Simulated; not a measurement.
All-electron atom: Co+ in [Ar] 3d8. Calculated with a radial shooting solver on a logarithmic mesh with Libxc functionals: scalar-relativistic Kohn-Sham, Wu-Cohen GGA, spin-polarised, spherical densities, finite nucleus; open shells are filled with parallel spins first; Fermi nuclear charge, rms radius 3.7875 fm.

Unscreened Slater integrals over Kohn-Sham orbitals (cm^-1). They are taken over the spin-up orbitals.

F0(3d,3d): 185870
F2(3d,3d): 82599
F4(3d,3d): 50773
F0(3d,3p): 209570
F2(3d,3p): 96077
G1(3d,3p): 119030
G3(3d,3p): 71357
F0(3d,3s): 214350
G2(3d,3s): 89444
F0(3p,3p): 241320
F2(3p,3p): 120150
F0(3p,3s): 247520
G1(3p,3s): 163610
F0(3s,3s): 254310

Derived for the open shells (J is the average intra-shell exchange parameter used in DFT+U). 3d: Racah B = F2/49 - 5 F4/441 = 1110 cm^-1, C = 35 F4/441 = 4030 cm^-1, C/B = 3.63, F4/F2 = 0.615, J = (F2 + F4)/14 = 9527 cm^-1.

Cost: the run behind this took 0.17 s (wall time) on one thread (processor not recorded).
